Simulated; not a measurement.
The numbers below are computed, except where a source is named.
Q: Fm87+, configuration [Ne] 3s2 3p1. Code: a radial shooting solver on a logarithmic mesh with Libxc functionals. Model: Dirac Kohn-Sham, BLYP, spin-unpolarised, spherical densities, finite nucleus; open shells are shared between the two j in proportion to 2j + 1; Fermi nuclear charge, rms radius 5.89 fm (estimated from 0.836 A^(1/3) + 0.57 fm).

Spin-orbit splittings of the eigenvalues, e(l+1/2) - e(l-1/2), with zeta = 2 splitting/(2l+1) and mean radii in bohr:

| shell | occ. | splitting (eV) | zeta (eV) | <r> j=l-1/2 | <r> j=l+1/2 |
|---|---|---|---|---|---|
| 2p | 6 | 5997 | 3998 | 0.03903 | 0.05005 |
| 3p | 1 | 1660 | 1107 | 0.1119 | 0.1285 |
| 3d | 0 | 347.4 | 139.0 | 0.1086 | 0.1134 |
| 4p | 0 | ? | ? | 0.2213 | 0.2448 |

Estimate the 4p splitting.

A: 653.8 eV (zeta = 435.9 eV).

Time and hardware: the calculation behind this took 0.09 s of wall time on one thread (processor not recorded).
